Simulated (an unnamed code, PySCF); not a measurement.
Species: GeH2, net charge 0, triplet state. 
Geometry from a B3LYP-D3(BJ)/def2-TZVP (unnamed code) optimisation:
```xyz
3

Ge    -0.0012    -0.0007     0.0457
H     -0.0059    -1.3267    -0.7516
H      0.0436     1.3479    -0.7116
```
Charge 0, spin multiplicity 3.

Wanted: vertical electron affinity (to the doublet state of charge -1; a negative value means that the extra electron is unbound and the number depends on the basis; each state is the SCF solution reached for its spin), in eV. Conventions: valence correlation only, UHF/UKS for unpaired electrons, spin-orbit terms neglected. The frozen core is the preceding noble-gas configuration, with the filled d and f shells of earlier blocks. No relativistic terms. Only the aug- sets hold the full diffuse shells that anions need, so the other rows hang on the basis. Basis-set limits of correlation are two-point, X^-3; Hartree-Fock from the larger set.

CCSD(T)/CBS(aug-cc-pVTZ,aug-cc-pVQZ) (unnamed code) gives 1.64 eV.

Another calculation gave 1.68 eV. Which level was it?
(A) wB97M-V/def2-TZVPD (unnamed code)
(B) wB97X/def2-TZVPD (unnamed code)
(C) M06-2X/def2-TZVPD (PySCF)

B, wB97X/def2-TZVPD (unnamed code). The others give 1.47 (wB97M-V), 1.34 (M06-2X) eV.
